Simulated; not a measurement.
Spin states of AgF, started from a rough parent molecule geometry. Each multiplicity (1, 3) was relaxed separately, from its own r2SCANh/def2-TZVP with def2 ECPs geometry; that of the singlet:

```xyz
2

Ag    -0.5325    -0.4527    -0.6983
F      0.5325     0.4527     0.6983
```

Charge 0. Energies are electronic, without zero-point terms. Runs at multiplicity 5 are not shown (unconverged, doubtful or too high), so this orders the listed states alone. The multiplicity alone is fixed; the spatial state is the one that the search reached.

Results with frozen-core CCSD(T)/def2-TZVP with def2 ECPs (restricted for the singlet, unrestricted otherwise):

```csv
state,ΔE (kcal/mol),<S²> of the reference,point group,bonding,Hessian
singlet,0.0,0.00,C∞v,same bonds,minimum
triplet,66.4,2.01,C∞v,same bonds,minimum
```

- singlet: Distances (Å): Ag1–F2 1.987.
- triplet: Bonds (Å): Ag1–F2 1.929.

Frozen orbitals beyond the core potentials: 1. Spin–orbit coupling is left out, which matters for heavy atoms.
